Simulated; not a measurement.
F2Sn, quintet, geometry from GFN2-xTB of the parent state (such geometries of metal compounds can be far from the true shape) (a higher spin typed on purpose: for a closed-shell molecule this is an excited state) (all electrons, no relativity).

Input for the program:
Input:
```yaml
crystal:
  periodic: [false, false, false]
  atoms:
    - {symbol: Sn, position_ang: [0.01449829, -0.00777246, 0.34340333]}
    - {symbol: F, position_ang: [0.74067978, 1.44200224, -0.95472046]}
    - {symbol: F, position_ang: [-0.82122585, -1.39882190, -0.95307583]}
basis:
  gaussian:
    orbitals: STO-3G
hamiltonian:
  xc: hf
magnetization: {spin_polarized: false, initial_magnetization: 4}
```

Question: What does this run give for the number of basis functions and the total energy?

Answer: 
The number of basis functions comes out as 37. The total energy is -6159.1008 Eh.
